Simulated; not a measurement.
A nudged elastic band was laid between two geometries of Cl₂FH₄HfNO (10 atoms, charge 0, multiplicity 1).

Computed with an electronic-structure code, RKS PBE-D4/def2-SVP.

| Property | Result |
| --- | --- |
| movable images | 7 |
| climbing image | yes |
| spring | 5.0 eV/Å² |
| optimiser | quadratic models (default) |
| start path | through a guess of the saddle point |
| force threshold | 0.03 eV/Å |
| iteration limit | 60 |
| end points | relaxed |

Initial state:

```xyz
10
Properties=species:S:1:pos:R:3
Hf 0.008 0.158 0.238
N -0.165 -0.081 2.273
H -1.056 0.050 2.768
H 0.384 -0.770 2.801
F 1.835 -0.003 -0.377
Cl -1.627 1.623 -0.674
Cl -0.771 -1.943 -0.556
O 1.040 2.148 1.098
H 1.993 2.231 0.896
H 0.977 1.842 2.033
```

Final state:

```xyz
10
Properties=species:S:1:pos:R:3
Hf 0.354 0.446 0.051
N -0.353 0.277 2.387
H -1.297 0.655 2.553
H -0.345 -0.688 2.745
F 1.023 0.666 -1.740
Cl -1.817 1.427 -0.224
Cl 0.599 -1.930 0.266
O 1.704 1.548 0.942
H 2.452 2.031 0.552
H 0.300 0.823 2.968
```

(1) What changes between the two ends?

(2) What energy profile does the band end with?

(3) What is the geometry of the highest image?

(4) What are the harmonic wavenumbers there?

## Answers

(1) Bonds broken: O8–H10. Bonds formed: N2–H10.

(2) It converged. The highest image is number 2 of 0 to 8, 2.2 kcal/mol above the first end and 27.9 kcal/mol above the last; the last end lies 25.8 kcal/mol below the first. A vibrational analysis at the climbing image gives one clearly imaginary mode, 448i cm⁻¹: a first-order saddle point. The orbitals stay closed-shell, which can raise the energy where a bond breaks towards radicals; this wasn't checked here.

```json
{"image": "0", "path coordinate (Å)": "0.00", "energy (kcal/mol)": "0.0", "O8–H10 (Å)": "0.99", "N2–H10 (Å)": "2.25"}
{"image": "1", "path coordinate (Å)": "0.50", "energy (kcal/mol)": "0.5", "O8–H10 (Å)": "1.01", "N2–H10 (Å)": "1.86"}
{"image": "2", "path coordinate (Å)": "0.99", "energy (kcal/mol)": "2.2", "O8–H10 (Å)": "1.11", "N2–H10 (Å)": "1.47"}
{"image": "3", "path coordinate (Å)": "1.67", "energy (kcal/mol)": "-13.7", "O8–H10 (Å)": "1.72", "N2–H10 (Å)": "1.06"}
{"image": "4", "path coordinate (Å)": "2.35", "energy (kcal/mol)": "-20.1", "O8–H10 (Å)": "2.09", "N2–H10 (Å)": "1.03"}
{"image": "5", "path coordinate (Å)": "3.03", "energy (kcal/mol)": "-23.1", "O8–H10 (Å)": "2.32", "N2–H10 (Å)": "1.03"}
{"image": "6", "path coordinate (Å)": "3.71", "energy (kcal/mol)": "-25.3", "O8–H10 (Å)": "2.52", "N2–H10 (Å)": "1.03"}
{"image": "7", "path coordinate (Å)": "4.39", "energy (kcal/mol)": "-25.7", "O8–H10 (Å)": "2.75", "N2–H10 (Å)": "1.03"}
{"image": "8", "path coordinate (Å)": "5.07", "energy (kcal/mol)": "-25.8", "O8–H10 (Å)": "2.57", "N2–H10 (Å)": "1.03"}
```

(3) 
```xyz
10
Properties=species:S:1:pos:R:3
Hf 0.063 0.286 0.121
N -0.073 0.124 2.289
H -1.001 0.229 2.725
H 0.363 -0.690 2.743
F 1.742 0.121 -0.800
Cl -1.621 1.612 -0.873
Cl -0.683 -1.946 -0.229
O 1.075 1.949 1.230
H 2.002 2.244 1.201
H 0.753 1.328 2.093
```

(4) 448i, 55, 98, 111, 132, 134, 182, 227, 334, 352, 357, 376, 561, 570, 626, 638, 687, 911, 1335, 1483, 2006, 3418, 3501, 3750 cm⁻¹.

Run time: 2.5 min on 4 threads of Intel(R) Xeon(R) 6975P-C (Granite Rapids), on a shared host, peak memory 0.22 GiB.
